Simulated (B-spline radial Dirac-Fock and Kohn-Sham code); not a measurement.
Binding energies of No⁵⁹⁺ at several levels of theory

System: nobelium as No⁵⁹⁺, configuration [Kr] 4d7.

The density-functional columns are spherical, spin-unpolarised Dirac-Kohn-Sham results without Breit or QED terms: −ε is minus the orbital energy of the initial state and ΔSCF the difference of two total energies. The reference in the last column comes from Dirac-Fock ΔSCF + Breit + QED. All numbers are from a radial B-spline solver, in eV; a selection of levels is shown. The Kohn-Sham columns are given as differences from the reference. For the 1s level of heavy atoms much of the gap between ΔSCF and the reference is the Breit and QED part, -1068.0 eV here; for other levels the error of the functional can be larger.

```tsv
level	LDA −ε − DF	LDA ΔSCF − DF	Dirac-Fock
1s	+118.1	+1079.6	152547.2
2s	-216.0	+2.2	32568.7
2p1/2	-118.5	+161.1	31596.7
2p3/2	-192.0	+18.0	25187.2
3s	-150.2	-63.3	10930.5
3p1/2	-118.2	-25.0	10495.5
3p3/2	-119.8	-39.7	8929.6
3d5/2	-94.4	-5.2	7984.4
4s	-71.1	-25.8	4987.7
4p1/2	-51.1	-4.8	4783.6
4p3/2	-54.5	-13.0	4271.4
4d	-37.8	+5.0	3916.4
```

Values without a named source are computed, but for edge energies of neutral atoms, which are taken from tables.
